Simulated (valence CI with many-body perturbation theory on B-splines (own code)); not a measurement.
E1 line list for Hs⁹²⁺

Method: relativistic CI+MBPT: six valence electrons over a frozen Dirac-Fock core [Ne], a basis of 9 s, 9 p, 8 d, 6 f, 3 g, 1 h functions for each j, with the one-electron correlation potential Σ1, the two-electron term Σ2, the three-electron term Σ3, Breit, model QED; selected CI, second order for the rest, scaled by the run's own slope (own B-spline code, finite nucleus).

The last digits are not significant, and no measured levels were compared; by estimate large intervals hold to a few tenths of a per cent, small ones and those within an open d or f shell to about a per cent. Among the levels kept, up to 1500 cm⁻¹ of a level comes from second order outside the variational space, and about a tenth of that is noise between levels of different J, which matters for small intervals.

Lines 1 to 50 of 179 in falling wavelength, among levels below 3247.2 eV, chosen from the strongest by gf and those to the six lowest levels. Wavelengths and rates use the calculated energies. Electric multipoles are in the length gauge with retardation, E1 and E2 with the static RPA response of the core. Weak lines are less certain than strong ones. Lines between different terms over intervals too small for the method are left out, as are lines whose strength nearly cancels. The highest levels of a list are the least certain.

Levels are named by their leading jj configuration (3d3/2^4 stands for four electrons in 3d with j = 3/2), which in mixed levels can hold well under half, so a name can repeat and another be missing. Letters in brackets count levels of one name in rising energy.

```csv
λ vac (nm),Upper,Lower,A (s⁻¹),S (a.u.)
5.930,(3s 3p1/2^2 3p3/2^2 3d3/2) J=2 [a],(3s^2 3p1/2 3p3/2^2 3d3/2) J=1 [d],7.82e+08,4.02e-04
5.049,(3s 3p1/2^2 3p3/2^2 3d3/2) J=2 [a],(3s^2 3p1/2 3p3/2^2 3d3/2) J=2 [c],1.66e+09,5.27e-04
4.948,(3s 3p1/2^2 3p3/2^2 3d3/2) J=1 [b],(3s^2 3p1/2 3p3/2^2 3d3/2) J=1 [d],2.22e+09,3.98e-04
4.737,(3s 3p1/2^2 3p3/2^2 3d3/2) J=3,(3s^2 3p1/2 3p3/2^2 3d3/2) J=2 [c],7.90e+09,2.90e-03
4.498,(3s 3p1/2^2 3p3/2^2 3d3/2) J=1 [b],(3s^2 3p1/2 3p3/2^2 3d3/2) J=1 [c],2.74e+09,3.69e-04
4.420,(3s 3p1/2^2 3p3/2^2 3d3/2) J=3,(3s^2 3p1/2 3p3/2^2 3d3/2) J=3 [b],2.42e+09,7.21e-04
4.378,(3s 3p1/2^2 3p3/2^2 3d3/2) J=2 [b],(3s^2 3p1/2 3p3/2^2 3d3/2) J=1 [d],6.34e+09,1.31e-03
4.339,(3s 3p1/2^2 3p3/2^2 3d3/2) J=4,(3s^2 3p1/2 3p3/2^2 3d3/2) J=3 [b],2.12e+10,7.70e-03
4.319,(3s 3p1/2^2 3p3/2^2 3d3/2) J=1 [b],(3s^2 3p1/2 3p3/2^2 3d3/2) J=2 [c],2.81e+09,3.35e-04
4.203,(3s 3p1/2^2 3p3/2^2 3d3/2) J=0,(3s^2 3p1/2 3p3/2^2 3d3/2) J=1 [c],9.65e+09,3.53e-04
4.063,(3s^2 3p1/2 3p3/2 3d3/2^2) J=3 [a],(3s^2 3p1/2 3p3/2^2 3d3/2) J=2 [c],1.11e+09,2.57e-04
4.022,(3s 3p1/2^2 3p3/2^2 3d3/2) J=2 [b],(3s^2 3p1/2 3p3/2^2 3d3/2) J=1 [c],2.05e+10,3.29e-03
4.009,(3s^2 3p1/2 3p3/2 3d3/2^2) J=2,(3s^2 3p1/2 3p3/2^2 3d3/2) J=3 [b],2.17e+09,3.45e-04
3.911,(3s 3p1/2^2 3p3/2^2 3d3/2) J=2 [c],(3s^2 3p1/2 3p3/2^2 3d3/2) J=1 [d],1.65e+10,2.44e-03
3.878,(3s 3p1/2^2 3p3/2^2 3d3/2) J=2 [b],(3s^2 3p1/2 3p3/2^2 3d3/2) J=2 [c],8.28e+09,1.19e-03
3.827,(3s^2 3p1/2 3p3/2 3d3/2^2) J=3 [a],(3s^2 3p1/2 3p3/2^2 3d3/2) J=3 [b],6.51e+09,1.26e-03
3.816,(3s 3p1/2^2 3p3/2^2 3d3/2) J=2 [a],(3s^2 3p1/2 3p3/2^2 3d3/2) J=3 [a],7.03e+09,9.64e-04
3.793,(3s 3p1/2^2 3p3/2^2 3d3/2) J=1 [a],(3s^2 3p1/2 3p3/2^2 3d3/2) J=1 [b],1.95e+10,1.57e-03
3.786,(3s 3p1/2^2 3p3/2^3) J=2,(3s^2 3p1/2 3p3/2^3) J=2,2.79e+10,3.74e-03
3.744,(3s^2 3p1/2 3p3/2 3d3/2^2) J=3 [b],(3s^2 3p1/2 3p3/2^2 3d3/2) J=2 [c],3.46e+09,6.28e-04
3.728,(3s 3p1/2^2 3p3/2^2 3d3/2) J=3,(3s^2 3p1/2 3p3/2^2 3d3/2) J=4,5.38e+09,9.62e-04
3.704,(3s^2 3p1/2 3p3/2 3d3/2^2) J=2,(3s^2 3p1/2 3p3/2^2 3d3/2) J=2 [b],6.80e+09,8.53e-04
3.698,(3s 3p1/2^2 3p3/2^2 3d3/2) J=1 [c],(3s^2 3p1/2 3p3/2^2 3d3/2) J=1 [c],2.37e+10,1.78e-03
3.696,(3s 3p1/2^2 3p3/2^2 3d3/2) J=2 [a],(3s^2 3p1/2 3p3/2^2 3d3/2) J=2 [a],3.63e+10,4.52e-03
3.670,(3s 3p1/2^2 3p3/2^2 3d3/2) J=4,(3s^2 3p1/2 3p3/2^2 3d3/2) J=4,3.65e+10,8.02e-03
3.661,(3s 3p1/2^2 3p3/2^2 3d3/2) J=1 [a],(3s^2 3p1/2 3p3/2^2 3d3/2) J=0,1.60e+10,1.16e-03
3.644,(3s 3p1/2^2 3p3/2^3) J=2,(3s^2 3p1/2 3p3/2^3) J=1,4.87e+10,5.82e-03
3.636,(3s 3p1/2^2 3p3/2^2 3d3/2) J=3,(3s^2 3p1/2 3p3/2^2 3d3/2) J=3 [a],4.09e+10,6.79e-03
3.634,(3s 3p1/2^2 3p3/2^2 3d3/2) J=1 [a],(3s^2 3p1/2 3p3/2^2 3d3/2) J=2 [a],1.88e+10,1.33e-03
3.612,(3s^2 3p1/2 3p3/2^2 3d3/2) J=1 [a],(3s^2 3p1/2 3p3/2^3) J=2,1.87e+10,1.30e-03
3.581,(3s 3p1/2^2 3p3/2^2 3d3/2) J=4,(3s^2 3p1/2 3p3/2^2 3d3/2) J=3 [a],2.09e+10,4.27e-03
3.576,(3s 3p1/2^2 3p3/2^2 3d3/2) J=1 [c],(3s^2 3p1/2 3p3/2^2 3d3/2) J=2 [c],1.35e+10,9.12e-04
3.566,(3s 3p1/2^2 3p3/2^2 3d3/2) J=2 [a],(3s^2 3p1/2 3p3/2^2 3d3/2) J=1 [a],4.64e+10,5.19e-03
3.559,(3s^2 3p1/2 3p3/2 3d3/2^2) J=1,(3s^2 3p1/2 3p3/2^2 3d3/2) J=2 [b],8.80e+10,5.87e-03
3.558,(3s^2 3p1/2 3p3/2 3d3/2^2) J=4,(3s^2 3p1/2 3p3/2^2 3d3/2) J=3 [b],1.19e+10,2.37e-03
3.548,(3s^2 3p1/2 3p3/2 3d3/2^2) J=3 [a],(3s^2 3p1/2 3p3/2^2 3d3/2) J=2 [b],5.52e+09,8.51e-04
3.543,(3s^2 3p1/2 3p3/2 3d3/2^2) J=3 [b],(3s^2 3p1/2 3p3/2^2 3d3/2) J=3 [b],2.53e+10,3.88e-03
3.526,(3s 3p1/2^2 3p3/2^2 3d3/2) J=3,(3s^2 3p1/2 3p3/2^2 3d3/2) J=2 [a],3.40e+10,5.15e-03
3.508,(3s 3p1/2^2 3p3/2^2 3d3/2) J=1 [a],(3s^2 3p1/2 3p3/2^2 3d3/2) J=1 [a],1.75e+10,1.12e-03
3.507,(3s 3p1/2^2 3p3/2^2 3d3/2) J=2 [c],(3s^2 3p1/2 3p3/2^2 3d3/2) J=2 [c],3.10e+10,3.30e-03
3.487,(3s^2 3p1/2 3p3/2^2 3d3/2) J=2 [a],(3s^2 3p1/2 3p3/2^3) J=2,1.55e+10,1.62e-03
3.482,(3s^2 3p1/2 3p3/2^2 3d3/2) J=1 [a],(3s^2 3p1/2 3p3/2^3) J=1,2.16e+10,1.35e-03
3.419,(3s 3p1/2^2 3p3/2^2 3d3/2) J=1 [b],(3s^2 3p1/2 3p3/2^2 3d3/2) J=1 [b],2.75e+10,1.63e-03
3.406,(3s 3p1/2^2 3p3/2^2 3d3/2) J=2 [b],(3s^2 3p1/2 3p3/2^2 3d3/2) J=2 [b],6.25e+10,6.10e-03
3.387,(3s^2 3p1/2 3p3/2 3d3/2^2) J=2,(3s^2 3p1/2 3p3/2^2 3d3/2) J=1 [b],7.59e+09,7.28e-04
3.386,(3s^2 3p1/2 3p3/2^2 3d3/2) J=3 [a],(3s^2 3p1/2 3p3/2^3) J=2,1.21e+10,1.62e-03
3.366,(3s^2 3p1/2 3p3/2^2 3d3/2) J=2 [a],(3s^2 3p1/2 3p3/2^3) J=1,1.23e+10,1.16e-03
3.363,(3s^2 3p1/2^2 3d3/2 3d5/2) J=2,(3s^2 3p1/2^2 3p3/2 3d5/2) J=1,1.45e+10,1.36e-03
3.358,(3s^2 3p1/2^2 3p3/2 3d3/2) J=1,(3s^2 3p1/2^2 3p3/2^2) J=0,1.66e+10,9.29e-04
3.358,(3s 3p1/2^2 3p3/2^2 3d3/2) J=1 [a],(3s 3p1/2^2 3p3/2^3) J=2,6.70e+10,3.76e-03
```

Run time: the calculation behind this took 7.2 min of wall time on one thread of Intel Xeon at 2.3 GHz. The host was shared with other jobs.
